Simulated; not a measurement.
`C[O][SbH][F]` + SiH₄ → `[F][SbH][SiH3]` + CH₃OH at 500 K and 1 bar (formal exchange of groups at the Sb–O bond).

Calculated with an electronic-structure code (gas phase, PBE0-D4/def2-TZVP geometries, no zero-point term in ΔE). CCSD(T)/CBS adds triple-zeta CCSD(T) − MP2 to the extrapolated MP2 energy (def2 sets, frozen cores). This one scheme is used for every species. Elements past krypton have def2 core potentials. For Sb outer-core shells are correlated without core-valence functions, which leaves a few kJ/mol of doubt a bond. Each species was taken in one conformer, which may not be the lowest.

```tsv
species	CCSD(T)/CBS energy (Eh)	H − E (kJ/mol)	S (J/(mol·K))
`C[O][SbH][F]`	-455.46005	170.8	385.2
SiH₄	-291.46306	102.4	230.9
`[F][SbH][SiH3]`	-631.30007	125.1	382.6
CH₃OH	-115.61712	157.0	265.4
```

H − E and S are ideal-gas, rigid-rotor, harmonic terms from PBE0-D4/def2-TZVP, for one conformer and one mirror image of each species. 1 Eh = 2625.50 kJ/mol, R = 8.31446 J/(mol·K).

Q: By hand: ΔE, ΔH, ΔS and ΔG.

A: ΔE = (-631.30007) + (-115.61712) − (-455.46005) − (-291.46306) = 0.00592 Eh = 15.5 kJ/mol. Δ(H − E) = 125.1 + 157.0 − 170.8 − 102.4 = 8.9, so ΔH = 24.4 kJ/mol. ΔS = 382.6 + 265.4 − 385.2 − 230.9 = 31.9 J/(mol·K). ΔG = 24.4 − 500 × (31.9)/1000 = 8.4 kJ/mol.

Q: By hand: the equilibrium constant, and the temperature at which ΔG would vanish if ΔH and ΔS stayed fixed.

A: log₁₀ K = −ΔG/(RT ln 10) = -0.9. ΔG = 0 at ΔH/ΔS = 765 K.

TΔS isn't small against ΔH here. A doubt of 5 kJ/mol in ΔE shifts log₁₀ K by 0.5 here. Other conformers and mirror images would add mixing entropy, several J/(mol·K) or more a flexible species. These are equilibria of isolated gas molecules and say nothing of rates. Largest T1 diagnostic: 0.015 (customary marks: 0.02 for closed shells, 0.045 for open ones).

Wall times of runs on species here (5 to 8 atoms): PBE0-D4/def2-TZVP relaxation (4 runs), 2 to 45 s each; PBE0-D4/def2-TZVP vibrational analysis (4 runs), 9 s to 1.7 min each. They ran on 2 to 4 threads of Arm Neoverse V2 (where recorded). Some hosts were shared, and the program was a development build.
